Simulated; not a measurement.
`FBC(F)Cl` + `OC(F)[SiH3]` → `OBC(F)Cl` + `FC(F)[SiH3]`  (redistribution)

Calculated with an electronic-structure code (gas phase, PBE0-D4/def2-TZVP geometries, no zero-point term in ΔE). CBS: MP2 limit from def2 TZ/QZ plus the TZ coupled-cluster correction, frozen cores. Functionals use def2-TZVPP. Each species was taken in one conformer, which may not be the lowest.

`FBC(F)Cl`:

Cartesian coordinates in Å:
```
F 0.919 0.427 -1.651
B 0.212 -0.326 -0.835
C 0.045 0.148 0.662
F -0.150 -0.854 1.555
Cl -1.486 1.071 0.439
H -0.315 -1.318 -1.236
H 0.774 0.852 1.065
```

`OC(F)[SiH3]`:

Z-matrix (Å, degrees):
```
C
F 1 1.398
Si 1 1.913 2 108.7
O 1 1.377 2 110.0 3 -119.2
H 1 1.099 2 104.9 3 120.5
H 3 1.484 1 108.2 2 56.3
H 3 1.485 1 108.8 2 175.4
H 3 1.482 1 108.9 2 -64.0
H 4 0.963 1 109.6 2 -70.3
```

`OBC(F)Cl`:

Cartesian coordinates in Å:
```
O 1.651 0.032 0.496
B 0.504 0.661 0.210
C -0.713 -0.172 -0.383
F -0.330 -1.448 -0.723
Cl -1.905 -0.256 0.944
H 1.626 -0.907 0.277
H 0.403 1.831 0.418
H -1.235 0.260 -1.238
```

`FC(F)[SiH3]`:

```xyz
8

F    -1.732    0.551   -0.578
C    -0.599    0.732    0.162
F    -0.965    0.722    1.478
Si    0.651   -0.684   -0.186
H    -0.223    1.738   -0.062
H     1.008   -0.638   -1.625
H     0.005   -1.971    0.162
H     1.855   -0.449    0.648
```

| level | ΔE (kcal/mol) |
| --- | --- |
| ωB97M-V | -0.8 |
| B2PLYP | -0.4 |
| r2SCANh | -0.6 |
| MP2/def2-SVP | -0.7 |
| SCS-MP2/def2-TZVPP | 0.0 |
| CCSD(T)/def2-TZVPP | -0.3 |
| MP2/def2-QZVPP | 0.1 |
| HF/CBS(def2) | 0.2 |

(1) What does CCSD(T)/CBS give? (An estimate is asked.)

Largest T1 diagnostic among the species: 0.013.

Results:

(1) The program gave: -0.4 kcal/mol. The listed levels differ from it by -0.4, 0.0, -0.2, -0.3, 0.4, 0.1, 0.5, 0.6 kcal/mol.

Leaving LDA and LC-ωPBE aside and taking each functional with its dispersion term where it has one, the values, not all of them listed here, spread over 0.8 kcal/mol, from CAM-B3LYP-D4 to PBE-QIDH.

CCSD(T)/CBS has its own doubt, a few kJ/mol and more with outer-core shells, so smaller differences from it don't rank the levels.

Wall-clock times of runs on species here (7 to 9 atoms): LC-wPBE/def2-TZVPP single point (4 runs), 1.9 to 3.1 s each; CAM-B3LYP-D4/def2-TZVPP single point (4 runs), 2.4 to 4 s each; B3LYP-D4/def2-TZVPP single point (4 runs), 2.7 to 5.5 s each; wB97M-V/def2-TZVPP single point (4 runs), 7.5 to 14 s each; PBE0-D4/def2-TZVP relaxation (4 runs), 16 to 43 s each; PBE0-D4/def2-TZVP vibrational analysis (4 runs), 77 s to 2.3 min each. They ran on 2 threads of AMD EPYC 7B13 or Arm Neoverse V1. The hosts were shared, and the program was a development build.
